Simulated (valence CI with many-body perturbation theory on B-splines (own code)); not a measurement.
# Th84+: fill in the table

Computed by valence CI with perturbative core correlation (CI+MBPT): four valence electrons over a frozen Dirac-Fock core [He], a basis of 11 s, 11 p, 9 d, 7 f, 5 g, 2 h, 1 i functions for each j, with the one-electron correlation potential Σ1, the two-electron term Σ2, the three-electron term Σ3, Breit, model QED; selected CI, second order for the rest (own B-spline code, finite nucleus).

No measured spectrum was set against this ion. As an estimate, large intervals hold to a few tenths of a per cent, small ones and those within an open d or f shell to about a per cent. Among the levels kept, up to 310 cm⁻¹ of a level comes from second order outside the variational space, and about a tenth of that is noise between levels of different J, which matters for small intervals.

```tsv
Level	E (× 10³ cm⁻¹)
(2s^2 2p1/2^2) J=0	0.00
(2s^2 2p1/2 2p3/2) J=1	?
(2s^2 2p1/2 2p3/2) J=2	29008
(2s 2p1/2^2 2p3/2) J=2	32291
(2s 2p1/2^2 2p3/2) J=1	?
(2s^2 2p3/2^2) J=2	58243
(2s^2 2p3/2^2) J=0	?
(2s 2p1/2 2p3/2^2) J=2 [a]	?
(2s 2p1/2 2p3/2^2) J=3	61267
(2s 2p1/2 2p3/2^2) J=0	?
(2s 2p1/2 2p3/2^2) J=1 [a]	62257
(2s 2p1/2 2p3/2^2) J=2 [b]	62301
(2s 2p1/2 2p3/2^2) J=1 [b]	62355
(2p1/2^2 2p3/2^2) J=2	65916
(2p1/2^2 2p3/2^2) J=0	66614
(2s 2p3/2^3) J=2	90905
(2s 2p3/2^3) J=1	91830
(2p1/2 2p3/2^3) J=1	95023
(2p1/2 2p3/2^3) J=2	?
(2p3/2^4) J=0	124750
```

Levels are named by their leading jj configuration (3d3/2^4 stands for four electrons in 3d with j = 3/2), which in mixed levels can hold well under half, so a name can repeat and another be missing. Letters in brackets count levels of one name in rising energy.

(1) The levels stand in rising order. What does the calculation give for the missing energies?

Results:

(1) (2s^2 2p1/2 2p3/2) J=1 28871; (2s 2p1/2^2 2p3/2) J=1 33225; (2s^2 2p3/2^2) J=0 58925; (2s 2p1/2 2p3/2^2) J=2 [a] 60893; (2s 2p1/2 2p3/2^2) J=0 62021; (2p1/2 2p3/2^3) J=2 95159.

Timing: the calculation behind this took 2.7 min of wall time on one thread of AMD EPYC 9R45 (Zen 5). The host was shared, so the time is rough.
